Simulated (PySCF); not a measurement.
Ga(OH)(PH2)2 (GaH₅OP₂), SMILES [OH][Ga]([PH2])[PH2]. Atoms are numbered in the order given.

```xyz
9

Ga     0.2256    -0.0912    -0.0710
O      1.8529    -0.5871    -0.6580
H      2.4417    -0.9759     0.0013
P     -0.3030    -0.2742     2.2095
H      0.2505    -1.5890     2.3195
H     -1.6241    -0.7468     1.9359
P     -1.0248     0.9748    -1.7280
H     -2.2505     0.3597    -1.3224
H     -0.7160    -0.0332    -2.6929
```

Coordinates come from a B3LYP-D3(BJ)/def2-SVP optimisation. The structure was generated by enumeration; whether it is a known compound was not checked. One conformer was computed; it need not be the lowest.

Method: PySCF with PBE/def2-TZVP.

ESP charges are fitted to the potential on shells at 1.4 to 2.0 van der Waals radii. Atomic charges (e):

```
atom  Mulliken  meta-Löwdin  Löwdin    IAO  ESP fit
----  --------  -----------  ------  -----  -------
Ga1       0.38         0.52   -0.21   0.57     0.51
O2       -0.50        -0.67   -0.19  -0.72    -0.65
H3        0.30         0.33       ?   0.35     0.38
P4       -0.27        -0.17       ?  -0.14    -0.24
H5        0.08         0.03       ?   0.01     0.05
H6        0.09         0.04       ?   0.02     0.05
P7       -0.26        -0.15       ?  -0.12    -0.20
H8        0.08         0.03       ?   0.01     0.04
H9        0.10         0.04       ?   0.02     0.07
```

Problem. Complete the blanks. (The exact figures need the calculation; the answer reports its results.)

Solution. 
- H3, Löwdin: 0.16
- P4, Löwdin: 0.03
- H5, Löwdin: 0.04
- H6, Löwdin: 0.04
- P7, Löwdin: 0.05
- H8, Löwdin: 0.04
- H9, Löwdin: 0.04
